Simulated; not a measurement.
Consider the formal exchange of groups at a Ga–C bond: `C=C=[C](C)[GaH2]` + `C[O][GeH2][O]C` → `C[O][GeH2][GaH2]` + `C=C=C(C)OC`.

Gas-phase electronic energies from the program, PBE0-D4/def2-TZVP geometries. CBS: MP2 limit from def2 TZ/QZ plus the TZ coupled-cluster correction, frozen cores. Functionals use def2-TZVPP. B3LYP here is the variant with VWN-RPA as its local correlation; programs differ in this. For Ga, Ge outer-core shells are correlated without core-valence functions, which leaves a few kJ/mol of doubt a bond. Scalar relativity is left out up to krypton. One conformer a species, not always the lowest.

(1) Is it downhill or uphill in electronic energy at CCSD(T)/CBS, and by how much? (Estimate.)

(2) What do these levels give: PBE-D4, B3LYP-D4, B3LYP, SCS-MP2/def2-TZVPP, CCSD(T)/def2-TZVPP, MP2/CBS(def2)? (Estimate.)

Largest T1 diagnostic among the species: 0.013.

## Answers

(1) The calculation gave: Uphill: ΔE = +24.6 kcal/mol.

(2) Computed: PBE-D4 19.1, B3LYP-D4 21.8, B3LYP 21.2, SCS-MP2/def2-TZVPP 27.3, CCSD(T)/def2-TZVPP 24.5, MP2/CBS(def2) 28.3 kcal/mol.

From PBE to PBE0 (25 % exact exchange), in def2-TZVPP and without D4, ΔE moves by +1.3 kcal/mol.

Wall times of runs on species here (11 to 14 atoms): PBE-D4/def2-TZVPP single point (4 runs), 2.4 to 5.5 s each; CCSD(T)/def2-TZVPP single point (4 runs), 3.8 to 15 min each. They ran on 4 threads of various AMD EPYC, Arm Neoverse and Intel Xeon processors. The hosts were shared with other jobs. The program was a development build.
